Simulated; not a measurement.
The numbers below are computed, except where a source is named.
Lu4+, configuration [Xe] 4f13. Level of theory: scalar-relativistic Kohn-Sham, r2SCAN, spin-polarised, spherical densities, finite nucleus; open shells are filled with parallel spins first (spin-orbit coupling, left out, can overturn this in heavy ions); meta-GGA in the generalised Kohn-Sham scheme; Fermi nuclear charge, rms radius 5.37 fm (a radial shooting solver on a logarithmic mesh with Libxc functionals).

Local quantities along the radius. ELF = 1/(1 + alpha^2) is the electron localisation function; alpha = (tau - tau_W)/tau_unif compares the Pauli kinetic energy density with that of the uniform gas (summed over spins). tau is taken from the large components.

r (bohr),ELF,alpha
0.001624,0.999,0.02622
0.002131,0.999,0.02909
0.00282,0.999,0.03381
0.003701,0.998,0.04121
0.004897,0.997,0.05403
0.006428,0.994,0.07622
0.008505,0.986,0.1203
0.01116,0.958,0.2104
0.01477,0.851,0.4191
0.01939,0.585,0.8431
0.02565,0.347,1.370
0.03367,0.386,1.261
0.04455,0.627,0.7710
0.05848,0.744,0.5871
0.07737,0.600,0.8160
0.1016,0.350,1.364
0.1344,0.498,1.003
0.1764,0.725,0.6152
0.2334,0.549,0.9054
0.3063,0.252,1.725
0.4053,0.606,0.8064
0.532,0.700,0.6545
0.7039,0.463,1.078
0.9239,0.355,1.347
1.222,0.568,0.8719
1.605,0.591,0.8321
2.123,0.280,1.604
2.787,0.027,5.962
3.687,0.000,50.16

On this mesh the ELF has minima near r = 0.029, 0.10, 0.31, 0.92 bohr, which separate the shells, and maxima near 0.058 (0.74), 0.18 (0.73), 0.46 (0.71), 1.4 (0.62).

Timing: the run behind this took 0.32 s of wall time on one thread (processor not recorded).
